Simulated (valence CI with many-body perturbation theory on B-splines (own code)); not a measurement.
Results of a calculation; reference values are marked as such.
From CI to CI+MBPT in Bk LXXV

Method: valence CI with perturbative core correlation (CI+MBPT): five valence electrons over a frozen Dirac-Fock core [Ar], radial functions for each j: 7 s, 7 p, 8 d, 6 f, 4 g, 1 h, with the one-electron correlation potential Σ1 (screened to all orders), the two-electron term Σ2, the three-electron term Σ3, Breit, model QED; selected single and double excitations, second order for the rest (own B-spline code, finite nucleus).

No measured spectrum was set against this ion. As an estimate, large intervals hold to a few tenths of a per cent, small ones and those within an open d or f shell to about a per cent. The list stops below the first excitations out of the core. Only levels of the ground parity were solved; by the run's estimate the other parity begins above the list, which can be wrong where configurations are misplaced.

Each rung adds one term. CI alone is the Dirac-Coulomb CI over the frozen core; QED comes last and gives the full result, which names the levels. Energies are above (3d3/2^4 3d5/2) J=5/2 on the same rung, in cm⁻¹.

Levels are named by their leading jj configuration (3d3/2^4 stands for four electrons in 3d with j = 3/2), which in mixed levels can hold well under half, so a name can repeat and another be missing. Letters in brackets count levels of one name in rising energy.

```
                      Level  CI alone     Σ1      Σ2     Σ3   Breit    QED     Full
(3d3/2^3 3d5/2^2) J=5/2 [a]   1931580  +4942   +9541  +1654  -36057  +4938  1916600
   (3d3/2^3 3d5/2^2) J=11/2   2093560  +4969  +10918   -165  -82609  +4931  2031600
(3d3/2^3 3d5/2^2) J=7/2 [a]   2065480  +4962   +7947  +1239  -51571  +4926  2032980
(3d3/2^3 3d5/2^2) J=3/2 [a]   2083250  +4972   +5714   +439  -32156  +4926  2067150
    (3d3/2^3 3d5/2^2) J=9/2   2157200  +4994   +7792   +772  -64369  +4938  2111330
(3d3/2^3 3d5/2^2) J=5/2 [b]   2201360  +5012   +3958  +1806  -50539  +4942  2166540
(3d3/2^3 3d5/2^2) J=7/2 [b]   2248600  +5017   +4414    +35  -52181  +4933  2210810
    (3d3/2^3 3d5/2^2) J=1/2   2261580  +5064   +1908  +1466  -36637  +4977  2238360
(3d3/2^3 3d5/2^2) J=3/2 [b]   2465450  +5114    -562   +892  -27994  +4972  2447870
```

The middle columns are the shifts that each term adds.

How does the ionisation energy move along the ladder, and which term matters most?

CI alone 9413.8, + Σ1 9415.9, + Σ2 9427.4, + Σ3 9427.7, + Breit 9421.6, + QED 9421.6 eV. The largest step is Σ2, 11.5 eV. NIST lists 9420 ± 90 eV (theoretical).

Time and hardware: the run behind this took 86 s of wall time on one thread of Arm Neoverse V1. The host was shared with other jobs, which can slow a run.
